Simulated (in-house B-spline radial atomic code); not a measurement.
## Binding energies in No⁵⁺

NIST's tabulated ground configuration is [Rn] 5f11; each binding energy is the energy of the ion with one electron taken from that subshell, relaxed, less that of the parent. Computed with a radial B-spline atomic code at the basis-set limit: Dirac-Hartree-Fock, average of configuration, Fermi nucleus of rms radius 5.89892 fm. Energies include first-order Breit, QED and recoil terms.

```json
{"subshell": "1s", "X-ray name": "K", "binding energy (eV)": "149279", "-ε (eV)": "150459.6", "relaxation (eV)": "115.2"}
{"subshell": "2s", "X-ray name": "L1", "binding energy (eV)": "29310.9", "-ε (eV)": "29536.9", "relaxation (eV)": "68.6"}
{"subshell": "2p1/2", "X-ray name": "L2", "binding energy (eV)": "28336", "-ε (eV)": "28571.7", "relaxation (eV)": "75.4"}
{"subshell": "2p3/2", "X-ray name": "L3", "binding energy (eV)": "21930.5", "-ε (eV)": "22080.0", "relaxation (eV)": "66.8"}
{"subshell": "3s", "X-ray name": "M1", "binding energy (eV)": "7765.2", "-ε (eV)": "7839.0", "relaxation (eV)": "39.4"}
{"subshell": "3p1/2", "X-ray name": "M2", "binding energy (eV)": "7319.7", "-ε (eV)": "7395.3", "relaxation (eV)": "41.3"}
{"subshell": "3p3/2", "X-ray name": "M3", "binding energy (eV)": "5793", "-ε (eV)": "5846.6", "relaxation (eV)": "36.6"}
{"subshell": "3d3/2", "X-ray name": "M4", "binding energy (eV)": "5111.5", "-ε (eV)": "5164.7", "relaxation (eV)": "40.8"}
{"subshell": "3d5/2", "X-ray name": "M5", "binding energy (eV)": "4825.9", "-ε (eV)": "4873.9", "relaxation (eV)": "39.3"}
{"subshell": "4s", "X-ray name": "N1", "binding energy (eV)": "2184", "-ε (eV)": "2212.0", "relaxation (eV)": "19.1"}
{"subshell": "4p1/2", "X-ray name": "N2", "binding energy (eV)": "1975.9", "-ε (eV)": "2003.8", "relaxation (eV)": "19.4"}
{"subshell": "4p3/2", "X-ray name": "N3", "binding energy (eV)": "1554.3", "-ε (eV)": "1574.9", "relaxation (eV)": "16.9"}
{"subshell": "4d3/2", "X-ray name": "N4", "binding energy (eV)": "1229.4", "-ε (eV)": "1249.0", "relaxation (eV)": "17.4"}
{"subshell": "4d5/2", "X-ray name": "N5", "binding energy (eV)": "1155.4", "-ε (eV)": "1173.3", "relaxation (eV)": "16.7"}
{"subshell": "5s", "X-ray name": "O1", "binding energy (eV)": "573.7", "-ε (eV)": "583.8", "relaxation (eV)": "7.8"}
{"subshell": "5p1/2", "X-ray name": "O2", "binding energy (eV)": "485.1", "-ε (eV)": "494.6", "relaxation (eV)": "7.5"}
{"subshell": "5p3/2", "X-ray name": "O3", "binding energy (eV)": "375.6", "-ε (eV)": "382.3", "relaxation (eV)": "6.0"}
{"subshell": "5d3/2", "X-ray name": "O4", "binding energy (eV)": "244", "-ε (eV)": "249.6", "relaxation (eV)": "5.3"}
{"subshell": "5d5/2", "X-ray name": "O5", "binding energy (eV)": "227.5", "-ε (eV)": "232.5", "relaxation (eV)": "4.9"}
{"subshell": "6s", "X-ray name": "P1", "binding energy (eV)": "139", "-ε (eV)": "140.8", "relaxation (eV)": "1.3"}
{"subshell": "6p1/2", "X-ray name": "P2", "binding energy (eV)": "108", "-ε (eV)": "109.6", "relaxation (eV)": "1.2"}
{"subshell": "6p3/2", "X-ray name": "P3", "binding energy (eV)": "86.81", "-ε (eV)": "87.62", "relaxation (eV)": "0.70"}
{"subshell": "5f", "X-ray name": "-", "binding energy (eV)": "79.2", "-ε (eV)": "82.02", "relaxation (eV)": "3.01"}
```

Relaxation = -ε minus the binding energy without Breit, QED and recoil terms.

Emission lines follow as differences of binding energies, with λ = 12398.42 eV·Å / E:

```tsv
line	holes	energy (eV)	wavelength (Å)
K-L3	1s → 2p3/2	127348.2	0.097358
K-L2	1s → 2p1/2	120942.7	0.10251
K-M3	1s → 3p3/2	143485.7	0.086409
L3-M5	2p3/2 → 3d5/2	17104.6	0.72486
L2-M4	2p1/2 → 3d3/2	23224.5	0.53385
L1-M3	2s → 3p3/2	23517.9	0.52719
L3-M1	2p3/2 → 3s	14165.3	0.87527
L2-N4	2p1/2 → 4d3/2	27106.6	0.45739
```

Question: What screening constant σ does Moseley's law, E = (3/4)·13.6057 eV·(Z - σ)², need for K-L3?

Answer: σ = -9.71.

Moseley's non-relativistic formula needs a falling, then negative, screening constant for heavy elements, because relativity binds the 1s electron more strongly than the formula allows.

Question: What does it cost to remove both a 2p1/2 and a 5d5/2 electron?

Answer: 28592 eV, which is 28.54 eV more than the two single binding energies together.

Question: What does it cost to remove both a 5s and a 5p3/2 electron?

Answer: 972.72 eV, which is 23.45 eV more than the two single binding energies together.

Question: What does it cost to remove both a 4s and a 4p1/2 electron?

Answer: 4203.1 eV, which is 43.21 eV more than the two single binding energies together.

Cost: 39 timed runs behind this took 1.3 to 1.7 s of wall time each (median 1.4 s), on one thread (processor not recorded).
